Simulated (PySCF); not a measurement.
**Ionisation energy of Th⁷⁵⁺ by level of theory**

Th⁷⁵⁺ [Ne] 3s2 3p3 (4S) → Th⁷⁶⁺ [Ne] 3s2 3p2 (3P), as a difference of total energies. Calculation: PySCF 2.14, in an uncontracted even-tempered set (16 s from 26 bohr⁻², ratio 2.5; 12 p from 34 bohr⁻², ratio 2.5; 4 d from 130 bohr⁻², ratio 2.7; 4 f from 190 bohr⁻², ratio 2.7); the spin-free X2C one-electron Hamiltonian (Gaussian nucleus). Correlated levels: outer shells: 1s2 frozen; virtual orbitals above 40 to 60 times the deepest correlated orbital energy dropped. The calculations carry no spin-orbit coupling.

| method | ionisation energy (eV) |
| --- | --- |
| UHF | 9999.9 |
| MP2 (outer shells) | 10000.7 |
| SCS-MP2 (outer shells) | 10000.4 |
| CCSD (outer shells) | 10000.7 |
| CCSD(T) (outer shells) | 10000.7 |

Spin-orbit coupling is strong in these open shells (close to jj coupling). The scalar numbers leave it out and a first-order estimate fails, so it can dominate the gap to the real levels.

The ground level that NIST lists for one species does not belong to the high-spin term computed here, so part of any gap is the choice of state.

Breit and QED terms and the two-electron picture change are absent.

For comparison: 9690 ± 100 eV (theoretical estimate listed by NIST; NIST Atomic Spectra Database, ionization energies).
